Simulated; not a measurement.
Results of a calculation; reference values are marked as such.
Sb2+, 49 electrons, occupied as [Kr] 4d10 5s2 5p1 (the NIST ground configuration).

Code: a radial shooting solver on a logarithmic mesh with Libxc functionals. Model: Dirac Kohn-Sham, BLYP, spin-unpolarised, spherical densities, finite nucleus; open shells fill j = l - 1/2 first; Fermi nuclear charge, rms radius 4.6802 fm.

Energy parts (hartree):
total: -6483.09208
kinetic: 6841.20883
electron-nucleus: -15709.26754
Hartree: 2555.71645
exchange-correlation: -170.74982

Orbitals (lengths in bohr, moments of r in powers of bohr):
orbital  occ.  eigenvalue (hartree)      <r^4>   <1/r>      <r>     <r^2>
1s1/2       2             -1113.725  3.125e-06   54.32  0.02842  0.001094
2s1/2       2             -169.9946  0.0005386   12.62   0.1222   0.01767
2p1/2       2             -159.1001  0.0003460   12.61   0.1032   0.01311
2p3/2       4             -149.8414  0.0004095   11.70   0.1087   0.01441
3s1/2       2             -33.85663    0.02381   4.475   0.3303    0.1249
3p1/2       2             -29.40163    0.02296   4.385   0.3209    0.1197
3p3/2       4             -27.69364    0.02618   4.163   0.3322    0.1281
3d3/2       4             -19.82025    0.02200   4.013   0.3034    0.1092
3d5/2       6             -19.46522    0.02292   3.955   0.3069    0.1117
4s1/2       2              -6.12536     0.7422   1.772   0.7905    0.7070
4p1/2       2              -4.61809     0.9634   1.657   0.8320    0.7906
4p3/2       4              -4.30106      1.108   1.585   0.8613    0.8471
4d3/2       4              -1.91735      2.658   1.309    1.019     1.224
4d5/2       6              -1.87130      2.801   1.291    1.032     1.255
5s1/2       2              -1.07571      36.43  0.6202    2.092     4.928
5p1/2       1              -0.75637      71.10  0.5234    2.450     6.798
5p3/2       0              -0.72431      81.00  0.5038    2.535     7.270
6s1/2       0              -0.36326      911.1  0.2712    4.771     25.41
5d3/2       0              -0.35098      433.9  0.3278    3.828     16.66
5d5/2       0              -0.34831      446.7  0.3253    3.858     16.91

The highest occupied level is 5p1/2 at -20.582 eV. Summed over all electrons, <r^2> = 37.69 bohr^2, which gives a Langevin (diamagnetic) susceptibility term of -29.9 x 10^-6 cm^3/mol. For comparison, the ionisation energy in NIST's Atomic Spectra Database is 25.324 eV (measured). In exact Kohn-Sham theory the highest level is minus the ionisation energy, but local and semilocal functionals leave it too shallow, through self-interaction and a potential that decays too fast; potentials with the right tail come closer. The density falls to 0.001 e/bohr^3 at r = 3.86 bohr. The electron density at the nucleus is 2.09e+05 e/bohr^3.

Beside tabulated values, note that spin-unpolarised runs miss the spin-polarisation part of the exchange energy of open shells.

Timing: the calculation behind this took 0.2 s of wall time on one thread (processor not recorded).
